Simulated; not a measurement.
Reactions of `C[N](C)[Sn][OH]`.

Isolated molecules relaxed with PBE0-D4/def2-TZVP; ΔE leaves out vibrations. CCSD(T)/CBS adds triple-zeta CCSD(T) − MP2 to the extrapolated MP2 energy (def2 sets, frozen cores). This one scheme is used for every species. DFT in def2-TZVPP. def2 core potentials past Kr. For Br, Li, Sn outer-core shells are correlated without core-valence functions, which leaves a few kJ/mol of doubt a bond. Scalar relativity is left out up to krypton. Each species was taken in one conformer, which may not be the lowest.

| reaction | ωB97X-V (kJ/mol) | PBE-D4 (kJ/mol) | CCSD(T)/CBS(def2) (kJ/mol) |
| --- | --- | --- | --- |
| `C[N](C)[Sn][OH]` + `C=CC(F)F` → `C[N](C)[Sn][F]` + `C=CC(O)F` | -59 | -59 | -58 |
| `C[N](C)[Sn][OH]` + H₂S → `[OH][Sn][SH]` + `CNC` | -56 | -57 | -51 |
| `C[N](C)[Sn][OH]` + `F[Si]S` → `[OH][Sn][SH]` + `CN(C)[Si]F` | -86 | -78 | -82 |
| `C[N](C)[Sn][OH]` + `CN(C)CO` → `C[N](C)[Sn][N](C)C` + `OCO` | 62 | 54 | 59 |
| `C[N](C)[Sn][OH]` + `CBOC` → `C[O][Sn][OH]` + `CBN(C)C` | -29 | -27 | -26 |
| `C[N](C)[Sn][OH]` + `N[Si]F` → `[NH2][Sn][OH]` + `CN(C)[Si]F` | -9 | -4 | -4 |
| `C[N](C)[Sn][OH]` + `CC[SiH](O)O` → `C[CH2][Sn][OH]` + `CN(C)[SiH](O)O` | 9 | 18 | 12 |
| `C[N](C)[Sn][OH]` + `[Li][Br]` → `[OH][Sn][Br]` + `[Li][N](C)C` | 113 | 98 | 116 |
| `C[N](C)[Sn][OH]` + `O[B-]1(F)OC(C(F)(F)F)=CC(C(F)(F)F)=[O+]1` → `[OH][Sn-]1[O]C(C(F)(F)F)=CC(C(F)(F)F)=[O+]1` + `CN(C)B(O)F` | -102 | -91 | -103 |

Largest T1 diagnostic: 0.017, for `C[N](C)[Sn][F]`.

Wall-clock times of runs on species here (2 to 19 atoms): PBE0-D4/def2-TZVPP single point (26 runs), 0.25 to 15 s each on 2 to 11 threads, plus one NVIDIA H100 GPU for 5 of the runs; PBE0-D4/def2-TZVP vibrational analysis (20 runs), 2.9 s to 4.2 min each on 2 to 4 threads, plus one NVIDIA H100 GPU for 3 of the runs. They ran on various AMD EPYC, Arm Neoverse and Intel Xeon processors (where recorded). Some hosts and some GPUs were shared with other jobs. The program was a development build.
